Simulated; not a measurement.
An input meant for the cluster Ir₂O₂ (charge 0, singlet; atoms displaced at random, 0.03 Å in each coordinate).

```yaml
crystal:
  periodic: [false, false, false]
  atoms:
    - {symbol: Ir, position_ang: [1.405897, -0.870558, 0.603664]}
    - {symbol: Ir, position_ang: [-0.409646, 0.254744, -0.069936]}
    - {symbol: O, position_ang: [-2.202453, -0.046469, -0.748810]}
    - {symbol: O, position_ang: [1.213721, 0.684100, 0.183437]}
basis:
  gaussian: {orbitals: def2-mTZVP}
hamiltonian: {xc: {name: B97M-V}}
scf: {lower_state_search: off}
relax: {f_tol: 0.0001, max_steps: 1}
output: {forces: true}
```

```sh
$ dft run in.yaml --threads 4 --pin off --events-out ev --progress --plain --max-ram 3916MiB
```

Shortened log:

```
Functional definition: B97M-V
978 factors; their error is unknown
mean field evaluation 1: about -9749.4254 eV, gradient 8.6e1 eV
mean field evaluation 2: about -9488.1260 eV, gradient 2.3e2 eV
mean field evaluation 4: about -9747.9166 eV, gradient 9.4e1 eV
mean field evaluation 8: about -9765.5891 eV, gradient 7.7e-2 eV
mean field -9765.57102406 eV, -358.8781157925 hartree, gradient 1.7e-6 eV, S^2 0.000000; 0 other end points of the search recorded, 0 dependent functions left out
reference -9765.57107995 eV, -358.8781178465 hartree; 25, 25 occupied and 95, 95 virtual orbitals, 978 factors
relax step   1: F+E_penalty+E_count = -9765.57102406 eV  Δ(F+E_penalty+E_count) = +0.000e0 eV  max|allowed force component| = 1.615e1 eV/Å  Δτ_max = 0.0000 Å  (57 SCF iters, accepted)
Error: geometry relaxation did not converge after 1 steps: max|allowed force component| = 1.62e1 eV/Å (threshold 1.0e-4). Raise `relax.max_steps` over both its present limit and 1, loosen `relax.f_tol`, or start from a geometry closer to equilibrium. Where this run's directory can be resumed (`checkpoint.write`), a resume goes on for up to `relax.max_steps` more
```

In this input the relaxation is allowed too few steps for its threshold. The SCF steps converged, but the relaxation ran out of steps.

The run behind this (4 atoms in its input) lasted 7 s of wall time on 4 threads of Intel Xeon at 2.5 GHz. The host was shared, and the program was a development build.
